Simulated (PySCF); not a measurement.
Cu(CNMe)Cl, C2H3ClCuN (singlet state).
Bonds: Cu1–C2, Cu1–Cl8, C2–N3, N3–C4. Hydrogens: H5, H6, H7 on C4.

The calculation used PBE0-D3(BJ)/def2-SVP geometry optimisation, gas phase (PySCF 2.14.0).

Problem. How far are the bound atoms from Cu1?

Solution. 2 atoms: C2 1.824 Å, Cl8 2.099 Å. The nearest atom not counted as bound is N3, at 2.99 Å.

Problem. What is the shape at Cu1?

Solution. Linear: angle 179.9°.

Problem. What are the other bond lengths?

Solution. C2–N3 1.166 Å; N3–C4 1.406 Å; C4–H5, C4–H6, C4–H7 1.100 Å.

Problem. Give some angles away from the centre.

Solution. Cu1–C2–N3 179.6°, C2–N3–C4 179.9°.

Problem. What are the rotational constants (commonest isotopes, rigid rotor)?

Solution. A = 156233, B = 845.5, C = 845.4 MHz: a prolate symmetric top.

Point group: C3v (tolerance 0.08 Å). Charge 0, singlet. Not checked by PBE0-D3(BJ)/def2-SVP frequencies.

Run time: the PBE0-D3(BJ)/def2-SVP geometry optimisation behind this (8 atoms in its input) took 34 s of wall time on one thread of Arm Neoverse V2, with a peak memory of 0.42 GiB. The host was shared with other jobs, which can slow a run.
